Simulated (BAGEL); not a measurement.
Worked example: vertical ionisation energy of C3H7I (2-iodopropane)

C3H7I has 11 atoms, charge 0, and is taken as a singlet. SMILES: `CC(C)I`. The shape is that of a PBE0-D4/def2-TZVP optimisation.

Both states at this one shape; open shells run unrestricted unless said. 1 Eh = 27.2114 eV.

```
                                                                      level  program  singlet C3H7I (Eh)  doublet C3H7I+ (Eh)  HOMO of the first (eV)
 HF/ANO-RCC-MB (DKH2, density fitting with AutoAux), open shells restricted    BAGEL        -7228.427783         -7228.080829                  -10.02
HF/ANO-RCC-VDZ (DKH2, density fitting with AutoAux), open shells restricted    BAGEL        -7228.548474         -7228.228277                   -9.71
HF/x2c-TZVPall (DKH2, density fitting with AutoAux), open shells restricted    BAGEL        -7228.242566         -7227.928636                   -9.60
```

Work out the vertical ionisation energy at each level.


1. HF/ANO-RCC-MB (DKH2, density fitting with AutoAux), open shells restricted: -7228.080829 − (-7228.427783) = 0.346954 Eh = 9.44 eV; −ε(HOMO) = 10.02 eV.
2. HF/ANO-RCC-VDZ (DKH2, density fitting with AutoAux), open shells restricted: -7228.228277 − (-7228.548474) = 0.320197 Eh = 8.71 eV; −ε(HOMO) = 9.71 eV.
3. HF/x2c-TZVPall (DKH2, density fitting with AutoAux), open shells restricted: -7227.928636 − (-7228.242566) = 0.313930 Eh = 8.54 eV; −ε(HOMO) = 9.60 eV.

No measured value is set beside it here; the levels span 8.54 to 9.44 eV. In Hartree–Fock, −ε(HOMO) (Koopmans) exceeds the difference of totals by the orbital relaxation of the ion. Spin-orbit coupling is left out. Minimal sets are far from the basis-set limit.

Run times: 6 timed runs behind this (inputs of 11 atoms) took 2.7 to 36 s of wall time each (median 5.6 s), on one thread of Intel Xeon at 2.3 GHz. Launch command of the longest: `BAGEL_NUM_THREADS=1 BAGEL input.json > input.out`. The hosts were shared with other jobs, which can slow a run.
